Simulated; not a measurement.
Reactions of BFH₄OSSi (`FB(S)O[SiH3]`).

Computed with an electronic-structure code on PBE0-D4/def2-TZVP structures; ΔE is electronic, products minus reactants. CCSD(T)/CBS adds triple-zeta CCSD(T) − MP2 to the extrapolated MP2 energy (def2 sets, frozen cores). This one scheme is used for every species, atoms too. DFT in def2-TZVPP. Open shells (•) are unrestricted, without spin–orbit coupling. Spin–orbit coupling would lower the free atoms: a little for B, F, O, S, Si. Each species was taken in one conformer, which may not be the lowest.

```
                                               reaction  PBE-D4 (kJ/mol)  CCSD/CBS(def2) (kJ/mol)
         `FB(S)O[SiH3]` + CH₃OH → `OCB(F)O[SiH3]` + H₂S               56                       50
         `FB(S)O[SiH3]` + CH₃OH → `COB(F)O[SiH3]` + H₂S              -60                      -74
            `FB(S)O[SiH3]` + NH₃ → `NB(F)S` + `O[SiH3]`               19                       24
            `FB(S)O[SiH3]` + NH₃ → `NB(S)O[SiH3]` + H–F               38                       37
           `FB(S)O[SiH3]` + HCl → `[SiH3]OB(S)Cl` + H–F               50                       56
         `FB(S)O[SiH3]` + CH₃OH → `COB(S)O[SiH3]` + H–F               11                        9
        `FB(S)O[SiH3]` → B• + F• + 4 H• + O• + S• + Si•             3434                     3353
`FB(S)O[SiH3]` + `O[SiH3]` → `[SiH3]OB(S)O[SiH3]` + H–F               20                       15
        `FB(S)O[SiH3]` + CH₃NH₂ → `CNB(F)S` + `O[SiH3]`                9                       14
            `FB(S)O[SiH3]` + H₂S → `FB(S)S` + `O[SiH3]`               58                       74
```

Q: Give the CCSD(T)/CBS values in the same order. (An estimate is asked.)

A: Computed: 51, -71, 25, 36, 52, 6, 3401, 14, 13, 71 kJ/mol.

Largest T1 diagnostic: 0.014, for B•.

Wall times of runs on species here (2 to 13 atoms): PBE-D4/def2-TZVPP single point (17 runs), 0.2 to 6.5 s each on 2 to 4 threads, plus one NVIDIA H100 GPU for 2 of the runs; PBE0-D4/def2-TZVP vibrational analysis (12 runs), 1.2 s to 3.4 min each on 2 to 4 threads, plus one NVIDIA H100 GPU for one of the runs. They ran on various AMD EPYC, Arm Neoverse and Intel Xeon processors (where recorded). Some hosts and some GPUs were shared, so the times are rough. The program was a development build.
